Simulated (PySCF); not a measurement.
Predicted microwave data (PBE0/pcSseg-1 in PySCF (dipole) on a GFN2-xTB geometry, gas phase) for one isomer of C7H9PSi:

```
Rotational constants : A = 2060, B = 796.3, C = 612.5 MHz
Dipole components    : |μa| = 1.67 D, |μb| = 0.24 D, |μc| = 0.07 D
Inertial defect      : -54.85 u·Å²
κ                    : -0.75
```

Question: Which candidate fits, each taken in the one conformer that was computed?
A. `C#Cp1c(C)ccc1[SiH3]`
B. `[H]/[P:3]=[C:2](/[SiH3:1])[c:4]1[cH:5][cH:6][cH:7][cH:8][cH:9]1` with Si1–C2–C4–C5 38°

Answer: B. It is [H]/P=C(/[SiH3])c1ccccc1, an asymmetric top, point group C1. The candidates at the same level (rigid rotor, commonest isotopes):

```tsv
SMILES	A (MHz)	B (MHz)	C (MHz)	μa (D)	μb (D)	μc (D)	Δ (u·Å²)	point group	rotor
C#Cp1c(C)ccc1[SiH3]	1730	966.1	713.4	1.17	0.59	0.99	-106.89	C1	asymmetric top
[H]/P=C(/[SiH3])c1ccccc1	2060	796.3	612.5	1.67	0.24	0.07	-54.85	C1	asymmetric top
```

`C#Cp1c(C)ccc1[SiH3]` has B 21 % too high. No structure here is proved a minimum.

Time and hardware: of two timed runs behind this (PBE0/pcSseg-1 NMR shielding; inputs of 18 atoms), the shorter took 41 s of wall time and the longer 95 s, on one thread (processor not recorded).
